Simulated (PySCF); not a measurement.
Compound: C7H8.
SMILES: `[C@H]12[C@H]3[C@H]4[C@@H]2[C@H]4C[C@H]31`

All values: wB97X-D/def2-SVPD (PySCF, non-relativistic), on one gas-phase PBE0-D3(BJ)/def2-SVP geometry that isn't relaxed in the solvent. The solvent is an IEF-PCM continuum (van der Waals radii × 1.2), and excitations are vertical TDDFT with non-equilibrium linear response and a frozen core. The model holds no explicit solvent molecules, cavitation or dispersion.

Gas-phase singlets (H = HOMO, L = LUMO):

| state | E (eV) | λ (nm) | f | leading configurations |
| --- | --- | --- | --- | --- |
| S1 | 6.746 | 184 | 0.000 | H→L 93% |
| S2 | 6.994 | 177 | 0.000 | H→L+1 86%, H→L+7 9% |
| S3 | 7.491 | 166 | 0.000 | H→L+2 83%, H→L+4 11% |
| S4 | 7.696 | 161 | 0.004 | H→L+3 72%, H→L+5 21% |
| S5 | 7.950 | 156 | 0.000 | H-1→L 57%, H→L+7 30% |

Task: What are the lowest 5 singlets in acetonitrile (ε = 35.69)?

Result: 
```
state  E (eV)  λ (nm)      f  leading configurations  change by rank (eV)
   S1   6.821     182  0.000                 H→L 93%               +0.075
   S2   6.957     178  0.000    H→L+1 86%, H→L+7 10%               -0.037
   S3   7.591     163  0.000    H→L+2 82%, H→L+4 12%               +0.100
   S4   7.702     161  0.003    H→L+3 73%, H→L+5 20%               +0.006
   S5   7.992     155  0.000    H-1→L 46%, H→L+7 41%               +0.042
```

Task: How do the frontier levels move from gas to acetonitrile?

Result: 
```
orbital  gas (eV)  solvent (eV)  change (eV)
 LUMO+2      3.19          3.30        +0.11
 LUMO+1      3.03          3.04        +0.01
   LUMO      2.53          2.61        +0.08
   HOMO     -8.29         -8.30        -0.01
 HOMO-1     -9.55         -9.54        +0.01
 HOMO-2     -9.86         -9.85        +0.01
 HOMO-3    -10.79        -10.80        -0.01
```

The HOMO–LUMO gap goes from 10.83 to 10.91 eV.

Timing: of two timed runs behind this (TDDFT wB97X-D/def2-SVPD; inputs of 15 atoms), the shorter needed 44 s of wall time and the longer 48 s, on one thread (processor not recorded).
